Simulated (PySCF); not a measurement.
The numbers below are computed, except where a source is named.
## CH3F2OSi

The system: CH3F2OSi, a small molecule (built as: Si site whose three back bonds go to F, F, OCH3); neutral, doublet. The structure, one conformer, was relaxed in the gas phase by PBE0-D3(BJ)/def2-SVP. No frequency run checks that it is a minimum.

SMILES: CO[Si](F)F

Coordinates in Å:
```
Si1     0.168    0.761    1.349
F2      1.494    0.776    2.265
F3      0.155    2.135    0.488
O4      0.327   -0.510    0.325
C5     -0.404   -0.749   -0.854
H6     -1.405   -1.154   -0.630
H7     -0.519    0.167   -1.457
H8      0.143   -1.493   -1.451
```

EPR values by unrestricted B3LYP, IGLO-III on C F O Si, pcH-1 on H.

Task: Predict g and the largest hyperfine couplings. Where does the spin sit?

Result: g = 2.0001, 2.0008, 2.0018. The spin sits on Si1 (89 %, bonded to 2 F + 1 O) by Mulliken populations.
| atom | isotope | isotropic (MHz) | dipolar, principal values (MHz) |
| --- | --- | --- | --- |
| Si1 | 29Si | -1262.3 | -108.9, 54.0, 55.0 |
| F3 | 19F | 363.7 | -131.3, -125.0, 256.4 |
| F2 | 19F | 360.8 | -129.1, -123.0, 252.0 |
| O4 | 17O | -54.0 | -37.3, 18.3, 19.0 |
| H8 | 1H | 7.2 | -2.0, -1.1, 3.1 |
| H6 | 1H | 2.8 | -2.8, -1.8, 4.6 |

Task: How do the isotropic couplings move with BHandHLYP?

Result: Si1 -1262.3 to -1304.4 MHz, F3 363.7 to 384.9 MHz, F2 360.8 to 376.2 MHz, O4 -54.0 to -58.6 MHz.

Of two timed runs behind this (inputs of 8 atoms), the shorter took 28 s of wall time and the longer 29 s, on one thread of Arm Neoverse V1. The hosts were shared with other jobs.
